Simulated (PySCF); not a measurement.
**Successive ionisation energies of dubnium**

Calculated with PySCF 2.14, two-component X2C-1e (Gaussian nucleus, no Breit or QED terms), each ion in its own even-tempered basis; GMP2 freezes the deep shells of the larger ions and drops the highest virtual spinors; eV.

```json
{"ion": "Db⁹⁵⁺", "configuration": "[Ne]", "GHF (spin-free)": "35662.4", "GHF (screened spin-orbit)": "33825.4", "GMP2 (screened spin-orbit)": "33827.3", "NIST": "33800 ± 400", "kind": "theoretical"}
{"ion": "Db⁹⁶⁺", "configuration": "[He] 2s2 2p5", "GHF (spin-free)": "36172.9", "GHF (screened spin-orbit)": "34323.4", "GMP2 (screened spin-orbit)": "34325.3", "NIST": "34300 ± 400", "kind": "theoretical"}
{"ion": "Db⁹⁷⁺", "configuration": "[He] 2s2 2p4", "GHF (spin-free)": "36686.9", "GHF (screened spin-orbit)": "34865.8", "GMP2 (screened spin-orbit)": "34866.8", "NIST": "34800 ± 400", "kind": "theoretical"}
{"ion": "Db⁹⁸⁺", "configuration": "[He] 2s2 2p3", "GHF (spin-free)": "37365.8", "GHF (screened spin-orbit)": "35371.1", "GMP2 (screened spin-orbit)": "35372.1", "NIST": "35300 ± 500", "kind": "theoretical"}
{"ion": "Db⁹⁹⁺", "configuration": "[He] 2s2 2p2", "GHF (spin-free)": "37888.2", "GHF (screened spin-orbit)": "43874.9", "GMP2 (screened spin-orbit)": "43877.2", "NIST": "43800 ± 500", "kind": "theoretical"}
{"ion": "Db¹⁰⁰⁺", "configuration": "[He] 2s2 2p1", "GHF (spin-free)": "38414.4", "GHF (screened spin-orbit)": "44581.8", "GMP2 (screened spin-orbit)": "44578.3", "NIST": "44500 ± 500", "kind": "theoretical"}
```
